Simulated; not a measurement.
BrSi, charge +1, singlet, at a GFN2-xTB geometry (a state made from the parent by changing its charge); R2SCAN/aug-cc-pVDZ.

Here is a job for the program.
Input:
```yaml
crystal:
  periodic: [false, false, false]
  atoms:
    - {symbol: Si, position_ang: [-0.00000000, -0.00000000, -1.52906762]}
    - {symbol: Br, position_ang: [0.00000000, 0.00000000, 0.61162705]}
basis:
  gaussian:
    orbitals: aug-cc-pVDZ
hamiltonian:
  xc: r2scan
total_charge: 1
```

**Question.** What does the program print? Leave out banner, timings and long lists.

**Answer.** 
```
Functional definition: r2SCAN
766 factors; their error is unknown
mean field evaluation 1: about -77910.4400 eV, gradient 3.1e1 eV
mean field evaluation 2: about -77862.8324 eV, gradient 1.1e2 eV
mean field evaluation 4: about -77913.5429 eV, gradient 6.9e0 eV
mean field evaluation 8: about -77913.6606 eV, gradient 5.0e-2 eV
mean field -77913.66057315 eV, -2863.2742142874 hartree, gradient 8.5e-5 eV, S^2 0.000000; 0 other end points of the search recorded, 0 dependent functions left out
reference -77913.66058586 eV, -2863.2742147545 hartree; 24, 24 occupied and 39, 39 virtual orbitals, 766 factors
Total energy: -77913.66058586 eV, -2863.2742147545 hartree
```
